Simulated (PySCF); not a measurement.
Intended: H2BeClN (SMILES [NH2][Be][Cl]), singlet, at a GFN2-xTB geometry (such geometries of metal compounds can be far from the true shape), CASSCF(2,4)/def2-SVP in PySCF.

PySCF was given this input:
```python
from pyscf import gto, scf, mcscf
import numpy

mol = gto.Mole()
mol.atom = '''
    Be   -0.26473718   -0.28052143    0.33857444
    Cl    0.65098546    0.68979872   -0.83255035
    N    -1.04236877   -1.10451722    1.33309351
    H    -1.29331053   -2.07581511    1.25266673
    H    -1.41791213   -0.79705694    2.21473698
'''
mol.basis = 'def2-svp'
mol.verbose = 4
mol.build()

mf = scf.RHF(mol)
mf.kernel()
mc = mcscf.CASSCF(mf, 2, 4)
mc.fix_spin_(ss=0.0)
mc.kernel()
occ = numpy.linalg.eigvalsh(mc.fcisolver.make_rdm1(mc.ci, mc.ncas, mc.nelecas))[::-1]
ss = mc.fcisolver.spin_square(mc.ci, mc.ncas, mc.nelecas)[0]
print('natural occupations', occ.round(4), ' <S^2>', round(ss, 4))
```

Output, abridged:

```
PySCF version 2.14.0

[INPUT] verbose = 4
[INPUT] num. atoms = 5
[INPUT] num. electrons = 30
[INPUT] charge = 0
[INPUT] spin (= nelec alpha-beta = 2S) = 0
[INPUT] symmetry False subgroup None
[INPUT] Mole.unit = angstrom
[INPUT] Symbol           X                Y                Z      unit          X                Y                Z       unit  Magmom
[INPUT]  1 Be    -0.264737180000  -0.280521430000   0.338574440000 AA   -0.500280765190  -0.530108674771   0.639812964378 Bohr   0.0
[INPUT]  2 Cl     0.650985460000   0.689798720000  -0.832550350000 AA    1.230184230474   1.303530661876  -1.573292146411 Bohr   0.0
[INPUT]  3 N     -1.042368770000  -1.104517220000   1.333093510000 AA   -1.969791496100  -2.087235045666   2.519181632335 Bohr   0.0
[INPUT]  4 H     -1.293310530000  -2.075815110000   1.252666730000 AA   -2.444002695716  -3.922722043134   2.367197045054 Bohr   0.0
[INPUT]  5 H     -1.417912130000  -0.797056940000   2.214736980000 AA   -2.679465594399  -1.506219322284   4.185246330146 Bohr   0.0

nuclear repulsion = 63.3723883993193
number of shells = 25
number of NR pGTOs = 93
number of NR cGTOs = 51
basis = def2-svp
ecp = {}

******** <class 'pyscf.scf.hf.RHF'> ********
method = RHF
initial guess = minao
damping factor = 0
level_shift factor = 0
DIIS = <class 'pyscf.scf.diis.CDIIS'>
diis_start_cycle = 1
diis_space = 8
diis_damp = 0
SCF conv_tol = 1e-09
SCF conv_tol_grad = None
SCF max_cycles = 50
direct_scf = True
direct_scf_tol = 1e-13
Set gradient conv threshold to 3.16228e-05
Initial guess from minao.
init E= -529.850259710788
  HOMO = -0.313052146183385  LUMO = 0.00554223731414449  gap/eV = 8.66939
cycle= 1 E= -529.624919704502  delta_E= 0.225  |g|= 0.325  |ddm|= 2.22
  HOMO = -0.380618217663279  LUMO = 0.0876189948125878  gap/eV = 12.74138
cycle= 2 E= -529.65692808909  delta_E= -0.032  |g|= 0.122  |ddm|= 0.479
  HOMO = -0.411469781371227  LUMO = 0.0880921132415677  gap/eV = 13.59377
cycle= 3 E= -529.660899451543  delta_E= -0.00397  |g|= 0.0363  |ddm|= 0.133
  HOMO = -0.397327689845167  LUMO = 0.0893384682524774  gap/eV = 13.24286
cycle= 4 E= -529.661430813326  delta_E= -0.000531  |g|= 0.00926  |ddm|= 0.0584
  HOMO = -0.399064021822622  LUMO = 0.0886962702315124  gap/eV = 13.27263
cycle= 5 E= -529.661467586071  delta_E= -3.68e-05  |g|= 0.0027  |ddm|= 0.0127
  HOMO = -0.39885164210984  LUMO = 0.088609830090455  gap/eV = 13.26450
cycle= 6 E= -529.661473249229  delta_E= -5.66e-06  |g|= 0.000678  |ddm|= 0.00571
  HOMO = -0.398812159750571  LUMO = 0.0885888247068976  gap/eV = 13.26286
cycle= 7 E= -529.661473619803  delta_E= -3.71e-07  |g|= 0.000153  |ddm|= 0.00142
  HOMO = -0.398786115790075  LUMO = 0.0885949680849571  gap/eV = 13.26231
cycle= 8 E= -529.661473638667  delta_E= -1.89e-08  |g|= 2.99e-05  |ddm|= 0.000359
  HOMO = -0.39878028213585  LUMO = 0.0885968837412952  gap/eV = 13.26221
cycle= 9 E= -529.66147363937  delta_E= -7.03e-10  |g|= 5.29e-06  |ddm|= 8.13e-05
  HOMO = -0.398780521947116  LUMO = 0.0885964572935678  gap/eV = 13.26220
Extra cycle  E= -529.661473639385  delta_E= -1.55e-11  |g|= 2.01e-06  |ddm|= 8.62e-06
converged SCF energy = -529.661473639385

******** <class 'pyscf.mcscf.mc1step.CASSCF'> ********
CAS (2e+2e, 2o), ncore = 13, nvir = 36
max_cycle_macro = 50
max_cycle_micro = 4
conv_tol = 1e-07
conv_tol_grad = None
orbital rotation max_stepsize = 0.02
orbital rotation threshold for CI restart = 0.01
augmented hessian ah_max_cycle = 30
augmented hessian ah_conv_tol = 1e-12
augmented hessian ah_linear dependence = 1e-14
augmented hessian ah_level shift = 1e-08
augmented hessian ah_start_tol = 2.5
augmented hessian ah_start_cycle = 3
augmented hessian ah_grad_trust_region = 3
kf_trust_region = 3
kf_interval = 4
ci_response_space = 4
ci_grad_trust_region = 3
with_dep4 0
natorb = False
canonicalization = True
sorting_mo_energy = False
ao2mo_level = 2
internal_rotation = False
******** <class 'pyscf.fci.addons.SpinPenaltyFCISolver'> ********
max. cycles = 50
conv_tol = 1e-08
davidson only = True
linear dependence = 1e-12
level shift = 0.001
max iter space = 12
nroots = 1
pspace_size = 400
spin = None
CASCI E = -529.661473639382  S^2 = 0.0000000
Set conv_tol_grad to 0.000316228
macro iter   1 (  1 JK    1 micro), CASSCF E = -529.661473639382  dE =  0.00000000e+00  S^2 = 0.0000000
               |grad[o]|=2.01e-06  |grad[c]|=5.11e-14  |ddm|=    0  |maxRot[o]|=    0
1-step CASSCF converged in   1 macro (  1 JK   1 micro) steps
CASSCF canonicalization
Density matrix diagonal elements [2. 2.]
CASSCF energy = -529.661473639382
CASCI E = -529.661473639382  E(CI) = -3.50729424282758  S^2 = 0.0000000
natural occupations [2. 2.]  <S^2> 0.0
```

**Question.** What went wrong, and how is it mended?

**Answer.** The numbers of orbitals and electrons are swapped; PySCF takes orbitals first. The run ends without an error, but with the wrong result: -529.66147 Eh against -529.67869 Eh for the correct input (10.80 kcal/mol). Mend: CASSCF(mf, 4, 2).
```diff
 mf.kernel()
-mc = mcscf.CASSCF(mf, 2, 4)
+mc = mcscf.CASSCF(mf, 4, 2)
 mc.fix_spin_(ss=0.0)
```
